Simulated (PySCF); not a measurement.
An excited-state job on `C[SiH2][O][GeH2][PH2]`.

Computed with TDDFT PBE0/def2-SVPD, vertical, gas phase, core orbitals frozen in the response (PySCF 2.14.0, density-fitted response routines). Geometry: GFN2-xTB. A driver script takes a list of jobs; this job's settings line and coordinates (Å) are shown.

Command:
```bash
OMP_NUM_THREADS=1 python probes_run.py task.json out
```

Input:
```
{"job": {"kind": "uv", "xc": "PBE0", "basis": "def2-SVPD", "nstates": 6, "ntriplets": 2}, "charge": 0, "multiplicity": 1}
C     -2.097906    -0.450902    -0.337931
Si    -1.096810    -0.181488     1.251618
O      0.145103     0.830983     0.991328
Ge     1.540694     1.170291    -0.021303
P      3.032096    -0.582525     0.065601
H     -2.522491     0.483419    -0.696239
H     -2.919043    -1.140775    -0.170775
H     -1.480735    -0.855752    -1.137617
H     -1.850830     0.510961     2.293549
H     -0.552674    -1.469295     1.712647
H      2.015831     2.471871     0.586447
H      0.967331     1.474922    -1.395395
H      2.044215    -1.491216    -0.304083
H      2.774542    -0.770967     1.420012
```

Problem. What does the run print?

Solution. 
```
coarse grid: 52848 points
cycle   1  E = -2825.3317254587  dE = -3.543e-01  |g| = 8.707e-01  |ddm| = 4.733e+00
cycle   2  E = -2824.9906231204  dE =  3.411e-01  |g| = 1.562e+00  |ddm| = 2.741e+00
cycle   3  E = -2825.4623815213  dE = -4.718e-01  |g| = 1.902e-01  |ddm| = 1.969e+00
cycle   4  E = -2825.4694830338  dE = -7.102e-03  |g| = 5.418e-02  |ddm| = 3.173e-01
cycle   5  E = -2825.4700419979  dE = -5.590e-04  |g| = 6.386e-03  |ddm| = 7.337e-02
cycle   6  E = -2825.4700545078  dE = -1.251e-05  |g| = 1.415e-03  |ddm| = 1.672e-02
cycle   7  E = -2825.4700551230  dE = -6.151e-07  |g| = 2.936e-04  |ddm| = 3.297e-03
final grid: 107656 points
cycle   8  E = -2825.4700450154  dE = -1.795e-07  |g| = 3.021e-04  |ddm| = 7.993e-03
cycle   9  E = -2825.4700450150  dE =  3.665e-10  |g| = 3.261e-04  |ddm| = 1.171e-03
cycle  10  E = -2825.4700450430  dE = -2.794e-08  |g| = 2.162e-05  |ddm| = 4.751e-04
cycle  11  E = -2825.4700450431  dE = -1.119e-10  |g| = 1.337e-05  |ddm| = 5.581e-05
converged SCF energy = -2825.4700450431

Static polarisability (au): isotropic 98.056, principal 88.424 94.279 111.464

Singlet excitations
state   eV       nm        f      main configurations
  1   6.4189    193.2   0.00901   H->L+1 0.78, H->L 0.16
  2   6.6013    187.8   0.07066   H->L 0.69, H->L+1 0.12, H->L+2 0.09
  3   6.6306    187.0   0.02598   H->L+2 0.50, H->L+3 0.42
  4   6.7935    182.5   0.14974   H->L+3 0.42, H->L+2 0.35
  5   6.9704    177.9   0.03904   H-1->L+1 0.69, H-1->L 0.13
  6   7.0767    175.2   0.00561   H-1->L 0.84, H-1->L+1 0.12

Triplet excitations (Tamm-Dancoff, eV): 5.4384 5.8069
```

The SCF starts on a coarse grid where the log names one; the energy can jump when the final grid takes over, and dE then counts from the start density on the new grid. H and L stand for HOMO and LUMO; the number after each pair is its weight.

Problem. Give S1 in cm⁻¹ and kJ/mol.

Solution. 6.4189 eV × 8065.54 = 51772 cm⁻¹; × 96.485 = 619.3 kJ/mol.

Problem. Give the mean polarisability as a volume in Å³, and the ratio of the largest to the smallest principal value.

Solution. 98.056 au × 0.148185 = 14.53 Å³; 111.464/88.424 = 1.26.

Summary of the converged run: HOMO -7.60 eV, LUMO -0.08 eV; lowest singlet 6.42 eV; lowest triplet 5.44 eV (Tamm–Dancoff); mean polarisability 98.1 au.

 The PBE0/def2-SVPD calculation is non-relativistic and has no spin–orbit coupling, an omission that weighs most on germanium.

Time: 89 s (grids of density and orbitals included); peak memory 0.79 GiB. Hardware: one thread, Intel Xeon at 2.50 GHz (x86_64), no GPU (shared host).

One conformer stands for the species.
Labels such as C1 count atoms from 1, the log's own numbers from 0.
